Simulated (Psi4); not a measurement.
C2H5S, doublet, at a GFN2-xTB geometry.

Here is a job for Psi4.
```
memory 2 GB

molecule mol {
0 2
C     1.482554    0.659323   -0.016558
C    -0.031544    0.783952    0.002485
S    -0.844717   -0.823715    0.008237
H    -0.371046    1.312006    0.895435
H    -0.392973    1.316748   -0.878969
H     1.933955    1.649482   -0.019490
H     1.830643    0.118414    0.860426
H     1.808830    0.123132   -0.904755
}

set {
  basis def2-svp
  reference uks
}

energy('cam-b3lyp')
print_variables()
```

Problem. What does this run give for the number of basis functions, nuclear repulsion energy, total energy, dipole moment, <S^2>?

Solution. 
- number of basis functions: 71
- nuclear repulsion energy: 98.6266 Eh
- total energy: -477.1450 Eh
- dipole moment: 1.57 D
- <S^2>: 0.753

These values belong to the state on which the SCF converged, which isn't shown to be the lowest.
